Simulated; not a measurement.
Results of a calculation; reference values are marked as such.
Bk+, 96 electrons, occupied as [Rn] 5f9 7p1 (not the ground configuration).

Code: a radial shooting solver on a logarithmic mesh with Libxc functionals. Model: scalar-relativistic Kohn-Sham, PBEsol, spin-polarised, spherical densities, finite nucleus; open shells are filled with parallel spins first (spin-orbit coupling, left out, can overturn this in heavy ions); Fermi nuclear charge, rms radius 5.82 fm (estimated from 0.836 A^(1/3) + 0.57 fm).

Energy parts (hartree):
| part | energy |
|---|---|
| total | -32040.3226 |
| kinetic | 38526.6969 |
| electron-nucleus | -81869.1265 |
| Hartree | 11814.4185 |
| exchange-correlation | -512.3115 |

Orbitals (lengths in bohr, moments of r in powers of bohr; r(max) is where P^2 peaks):
orbital,occ.,eigenvalue (hartree),<r>,<r^2>,<r^4>,r(max)
1s up,1,-4851.811,0.01260,0.0002248,1.472e-07,0.007363
1s down,1,-4851.811,0.01260,0.0002248,1.472e-07,0.007363
2s up,1,-926.3488,0.05286,0.003334,0.00001961,0.04445
2s down,1,-926.3478,0.05286,0.003334,0.00001961,0.04445
2p up,3,-755.0333,0.05000,0.003069,0.00001887,0.03858
2p down,3,-755.0323,0.05000,0.003069,0.00001887,0.03858
3s up,1,-238.0367,0.1365,0.02137,0.0006898,0.1263
3s down,1,-238.0149,0.1365,0.02137,0.0006897,0.1263
3p up,3,-191.0567,0.1420,0.02341,0.0008574,0.1303
3p down,3,-191.0338,0.1420,0.02341,0.0008573,0.1303
3d up,5,-153.4547,0.1295,0.01959,0.0006668,0.1068
3d down,5,-153.4364,0.1295,0.01958,0.0006667,0.1068
4s up,1,-62.66956,0.2940,0.09748,0.01356,0.2803
4s down,1,-62.65480,0.2940,0.09749,0.01356,0.2803
4p up,3,-47.34907,0.3189,0.1154,0.01935,0.3022
4p down,3,-47.33625,0.3189,0.1154,0.01934,0.3022
4d up,5,-33.04614,0.3299,0.1251,0.02392,0.3047
4d down,5,-33.03190,0.3299,0.1251,0.02389,0.3048
4f up,7,-18.30638,0.3215,0.1203,0.02531,0.2618
4f down,7,-18.28478,0.3214,0.1203,0.02524,0.2619
5s up,1,-14.45566,0.6017,0.4046,0.2287,0.5745
5s down,1,-14.38724,0.6007,0.4032,0.2271,0.5739
5p up,3,-9.59934,0.6803,0.5194,0.3840,0.6412
5p down,3,-9.51207,0.6789,0.5173,0.3811,0.6402
5d up,5,-4.79583,0.7903,0.7092,0.7578,0.7182
5d down,5,-4.69255,0.7887,0.7068,0.7544,0.7166
6s up,1,-2.33727,1.326,1.964,5.563,1.211
6s down,1,-2.24012,1.335,1.994,5.757,1.214
6p up,3,-1.20312,1.666,3.128,14.81,1.466
6p down,3,-1.13129,1.689,3.217,15.75,1.478
5f up,7,-0.47054,1.217,1.838,7.863,0.8983
5f down,2,-0.37003,1.255,1.990,9.922,0.8975
7p up,1,-0.23040,4.858,26.30,1007,4.379
7p down,0,-0.19222,4.773,25.46,959.1,4.284

The highest occupied level is 7p up at -6.270 eV. The electron density at the nucleus is 1.053e+07 e/bohr^3 (large components only). Summed over all electrons, <r^2> = 81.36 bohr^2, which gives a Langevin (diamagnetic) susceptibility term of -64.4 x 10^-6 cm^3/mol.

Run time: the run behind this needed 0.27 s on one thread (processor not recorded).
